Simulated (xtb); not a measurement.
Here is a job for xtb.
```
$ xtb mol.xyz --gfn 2 --chrg -1 --grad --json

# file mol.xyz
3

N     -0.00000000    -0.00000000    -1.24096110
C     -0.00000000    -0.00000000    -0.07274307
O      0.00000000     0.00000000     1.14039827
```

What does this run give for the partial charges in atom order, HOMO-LUMO gap, total energy?


```
Item                                                Result
-----------------------------  ---------------------------
partial charges in atom order  N1 -0.63, C2 0.24, O3 -0.61
HOMO-LUMO gap                                      7.03 eV
total energy                                    -9.3329 Eh
```
